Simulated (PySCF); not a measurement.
B(H)3(HNMe2) (C₂H₁₀BN), SMILES B.CNC (of its parts, which are bonded in the computed structure), neutral, multiplicity 1. Atoms are numbered in the order given.

```xyz
14

B      1.5766    -0.1163     0.0000
H      2.0605     0.3631    -1.0281
H      1.5650    -1.3508     0.0000
H      2.0605     0.3631     1.0281
C     -0.7022    -0.0998    -1.2261
N      0.0012     0.3382     0.0000
C     -0.7022    -0.0998     1.2261
H     -1.7581     0.2416    -1.2328
H     -0.6658    -1.2045    -1.2676
H     -0.1639     0.2968    -2.1052
H      0.0242     1.3689     0.0000
H     -1.7581     0.2416     1.2328
H     -0.6658    -1.2045     1.2676
H     -0.1639     0.2968     2.1052
```

The structure is a stationary point at PBE-D3(BJ)/def2-SVP. The isomer is the one that the SMILES or the coordinates give; other isomers of the formula were not compared.

All values below come from PySCF with PBE0/def2-TZVP.

Symmetry labels are those of the subgroup Cs that the program uses (full group Cs).

Computed valence orbital energies around the gap with their symmetry:
| orbital | symmetry | energy (eV) |
|---|---|---|
| HOMO−7 | A" | -13.54 |
| HOMO−6 | A' | -11.97 |
| HOMO−5 | A" | -11.84 |
| HOMO−4 | A' | -11.27 |
| HOMO−3 | A" | -11.15 |
| HOMO−2 | A' | -9.35 |
| HOMO−1 | A' | -7.70 |
| HOMO | A" | -7.66 |
| LUMO | A' | 0.42 |
| LUMO+1 | A' | 1.50 |
| LUMO+2 | A" | 2.00 |
| LUMO+3 | A' | 2.12 |
